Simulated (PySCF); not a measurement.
PySCF was given this input:
```python
from pyscf import gto, scf, ci

mol = gto.Mole()
mol.atom = '''
    O    -1.073710   -0.429261   -0.004282
    C    -0.046169    0.187518    0.001412
    O     1.150280    0.118270    0.001940
    H    -0.335546    1.362823    0.010264
'''
mol.basis = '6-31g**'
mol.charge = 0
mol.spin = 1
mol.verbose = 4
mol.build()

mf = scf.UHF(mol)
mf.kernel()

myci = ci.CISD(mf)
myci.kernel()
print('E(CISD) = %.10f' % myci.e_tot)
```

### Question
What is the computed total energy (PySCF with CISD/6-31G**)?

### Answer
-377.049171 Ry

### Question
Give the SCF-reference HOMO energy at the level CISD/6-31G**.

### Answer
-11.48 eV

### Question
Predict the SCF-reference dipole moment from CISD/6-31G**.

### Answer
1.91 D

### Question
Give the number of basis functions at the level CISD/6-31G**.

### Answer
47

### Question
What SCF-reference <S^2> does CISD/6-31G** give?

### Answer
0.784

These values belong to the state on which the SCF converged, which isn't shown to be the lowest.
